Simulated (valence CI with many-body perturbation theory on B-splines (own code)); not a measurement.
## Which ion has this spectrum?

A relativistic CI+MBPT calculation for an atom or ion with 13 electrons gives these levels (eV):

```
  J  Parity       E     g
1/2     odd     0.0  0.61
1/2    even   328.7  1.97
3/2     odd  3721.9  1.30
3/2    even  3988.4  1.56
5/2    even  4021.6  1.29
3/2    even  4050.9  0.97
1/2    even  4075.7  1.30
3/2    even  4147.2  0.82
3/2     odd  4354.7  0.62
3/2     odd  4388.2  1.12
5/2     odd  4393.5  0.97
1/2     odd  4450.8  0.41
3/2     odd  4474.6  1.22
3/2    even  4755.6  0.76
```

The energies are calculated, and their last digits are not significant.

Which is it?
A. Fl101+
B. Ts104+
C. Lv103+
D. Og105+

C. Lv103+, ground level (3s^2 3p1/2) J=1/2.

Run time: a run of the calculation behind this took 74 s of wall time on one thread of Arm Neoverse V1. The host was shared with other jobs, which can slow a run.
